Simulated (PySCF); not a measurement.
Someone meant to run HF/STO-3G (PySCF) on C₄NiO₄ (SMILES [O+]#[C-]->[Ni](<-[C-]#[O+])(<-[C-]#[O+])<-[C-]#[O+]), singlet, geometry from GFN2-xTB (such geometries of metal compounds can be far from the true shape).

PySCF was given this input:
```python
from pyscf import gto, scf

mol = gto.Mole()
mol.atom = '''
Ni   -0.00003582   -0.00773716    0.01960940
O     1.93923716    1.49032821   -1.61885180
C     1.19284818    0.91499975   -0.99111156
O     1.44317332   -1.42618256    2.16326098
C     0.88547197   -0.88079153    1.34248493
O    -1.42199832   -1.96263108   -1.66803699
C    -0.87547925   -1.21207300   -1.01987292
O    -1.94751852    1.86910439
C    -1.19927282    1.14744715    0.74402434
'''
mol.basis = 'sto-3g'
mol.charge = 0
mol.spin = 0
mol.verbose = 3
mol.build()

mf = scf.RHF(mol)
mf.kernel()
mf.analyze()
```

Output, abridged:

```
Traceback (most recent call last):
  File "input.py", line 19, in <module>
  File "site-packages/pyscf/gto/mole.py", line 2558, in build
  File "site-packages/pyscf/gto/mole.py", line 394, in format_atom
  File "site-packages/pyscf/gto/mole.py", line 394, in <listcomp>
  File "site-packages/pyscf/gto/mole.py", line 372, in str2atm
ValueError: Coordinates error in O    -1.94751852    1.86910439
```

Q: Find the mistake and give the fix.

A: The z coordinate of atom 8 was lost. The run stops with an error: `ValueError: Coordinates error in O    -1.94751852    1.86910439`. Mend: give three coordinates.
```diff
 mol.atom = '''
-Ni   -0.00003582   -0.00773716    0.01960940
-O     1.93923716    1.49032821   -1.61885180
-C     1.19284818    0.91499975   -0.99111156
-O     1.44317332   -1.42618256    2.16326098
-C     0.88547197   -0.88079153    1.34248493
-O    -1.42199832   -1.96263108   -1.66803699
-C    -0.87547925   -1.21207300   -1.01987292
-O    -1.94751852    1.86910439
-C    -1.19927282    1.14744715    0.74402434
+    Ni   -0.000036   -0.007737    0.019609
+    O     1.939237    1.490328   -1.618852
+    C     1.192848    0.915000   -0.991112
+    O     1.443173   -1.426183    2.163261
+    C     0.885472   -0.880792    1.342485
+    O    -1.421998   -1.962631   -1.668037
+    C    -0.875479   -1.212073   -1.019873
+    O    -1.947519    1.869104    1.192875
+    C    -1.199273    1.147447    0.744024
 '''
```
The mended run converges to -1934.78597 Eh.
